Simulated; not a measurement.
A series at Si: from `C[Si](O)(O)O`, ligands are replaced one by one, each step taking up H–F and setting free H₂O; n counts the steps. PBE0-D4/def2-TZVP geometries. Each molecule was computed in one conformer, which needn't be the lowest.

| n | molecule | HOMO energy, ωB97M-V/def2-TZVPP (eV) |
| --- | --- | --- |
| 0 | `C[Si](O)(O)O` | -11.07 |
| 1 | `C[Si](O)(O)F` | ? |
| 2 | `C[Si](O)(F)F` | -12.37 |
| 3 | `C[Si](F)(F)F` | -12.74 |

Problem. By hand: fit a straight line y = ȳ + b (n − n̄) to the 3 given rows and predict n = 1.

Solution. n̄ = 1.667, ȳ = -12.060; Σ(n − n̄)(y − ȳ) = -2.660, Σ(n − n̄)² = 4.667, so b = -0.570 eV a step. Prediction: -12.060 + (-0.570) × (-0.667) = -11.68 eV.

Problem. By hand: compare with the computed value, -11.54 eV, and give the steps along the whole series.

Solution. The line misses by 0.14 eV (computed minus predicted). Steps: -0.47, -0.83, -0.37 eV.

The steps differ by up to 0.46 eV without a steady trend. The highest orbital can change its character along such a series. The miss is 8.4 % of the series' range.

Wall-clock times of runs on species here: PBE0-D4/def2-TZVP vibrational analysis (4 runs), 68 s to 1.8 min each. They ran on 2 to 4 threads of AMD EPYC 7B13 or AMD EPYC 7R13 (where recorded), plus one NVIDIA H100 GPU for one of the runs. Some shared hosts and GPUs; development build.
